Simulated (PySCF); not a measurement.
Someone meant to run HF/def2-SVP in PySCF on C2H6Se, charge +1, doublet, at a GFN2-xTB geometry (a state made from the parent by changing its charge; the spin is typed, not shown lowest).

Here is a job for PySCF.
```python
from pyscf import gto, scf

mol = gto.Mole()
mol.atom = '''
C     1.43646973   -0.33192309
Se    0.01776368    0.16430934   -0.42584659
C    -1.49741081   -0.23176581    0.68859745
H     1.39335021   -1.40350688    0.97191605
H     2.39274490   -0.08971693    0.31358720
H     1.33371012    0.20249750    1.71688143
H    -1.44849712   -1.26424698    1.03489391
H    -2.41075515   -0.07687321    0.11817061
H    -1.49887155    0.42746234    1.55773464
'''
mol.basis = 'def2-svp'
mol.charge = 1
mol.spin = 1
mol.verbose = 4
mol.build()

mf = scf.UHF(mol)
mf.kernel()
```

The log (banner, timings and long lists left out):

```
Traceback (most recent call last):
  File "input.py", line 19, in <module>
  File "site-packages/pyscf/gto/mole.py", line 2558, in build
  File "site-packages/pyscf/gto/mole.py", line 392, in format_atom
  File "site-packages/pyscf/gto/mole.py", line 4028, in from_zmatrix
ValueError: Zmatrix format error at L1 Se    0.01776368    0.16430934   -0.42584659
```

Q: Why isn't this the intended calculation, and what should change?

A: The z coordinate of atom 1 was lost. The program stops before any SCF cycle: `ValueError: Zmatrix format error at L1 Se    0.01776368    0.16430934   -0.42584659`. Mend: give three coordinates.
```diff
 mol.atom = '''
-C     1.43646973   -0.33192309
-Se    0.01776368    0.16430934   -0.42584659
-C    -1.49741081   -0.23176581    0.68859745
-H     1.39335021   -1.40350688    0.97191605
-H     2.39274490   -0.08971693    0.31358720
-H     1.33371012    0.20249750    1.71688143
-H    -1.44849712   -1.26424698    1.03489391
-H    -2.41075515   -0.07687321    0.11817061
-H    -1.49887155    0.42746234    1.55773464
+    C     1.436470   -0.331923    0.772336
+    Se    0.017764    0.164309   -0.425847
+    C    -1.497411   -0.231766    0.688597
+    H     1.393350   -1.403507    0.971916
+    H     2.392745   -0.089717    0.313587
+    H     1.333710    0.202497    1.716881
+    H    -1.448497   -1.264247    1.034894
+    H    -2.410755   -0.076873    0.118171
+    H    -1.498872    0.427462    1.557735
 '''
```
The mended run converges to -2478.43903 Eh.
